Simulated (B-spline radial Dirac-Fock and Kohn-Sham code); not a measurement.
## Bk⁶⁺: non-radiative channels of the 4d5/2 vacancy

System: berkelium as Bk⁶⁺, configuration [Rn] 5f5.

Model: a relativistic independent-particle model: LDA orbitals of the hole state, radiative multipoles to third order, Auger rates from the Coulomb interaction with a continuum orbital, Dirac-Fock energies. Program: a radial atomic solver. Kinetic energies are configuration averages from the vacuum level; the two-hole energies are estimated from single-hole states.

```tsv
transition	kinetic energy (eV)	width (meV)	share (%)
N5-N6O3	17.52	111	2.0
N5-N7O3	32.54	840	14.9
N5-O1O3	131.8	22.5	0.4
N5-N6O4	137.0	56.1	1.0
N5-N6O5	149.3	764	13.5
N5-N7O4	151.6	839	14.9
N5-N7O5	164.4	1480	26.2
N5-O2O3	207.7	25.1	0.4
N5-N7P1	245.0	194	3.4
N5-O1O4	248.3	18.7	0.3
N5-O1O5	260.6	96.7	1.7
N5-N7P2	273.8	180	3.2
N5-N6P3	277.0	17.4	0.3
N5-N7P3	291.9	157	2.8
N5-N7O6	292.2	29.8	0.5
N5-N7O7	294.2	53.8	1.0
N5-O2O5	338.0	89.8	1.6
N5-O3O5	418.9	118	2.1
N5-O4O5	535.4	120	2.1
N5-O5O5	547.9	134	2.4
N5-O5P3	672.5	23.6	0.4
N5-O5O6	674.2	41.1	0.7
N5-O5O7	676.6	50.1	0.9
```

Coster-Kronig rates are the weakest part of this model and often come out 1.5 to 2.5 times too large. The listed channels hold 97 % of the non-radiative rate. Summed by principal shells, of 5.65 eV in all: NNO 74.1 %, NOO 14.3 %, NNP 10.2 %, NOP 1.4 %.

Values without a named source are computed, but for edge energies of neutral atoms, which are taken from tables.
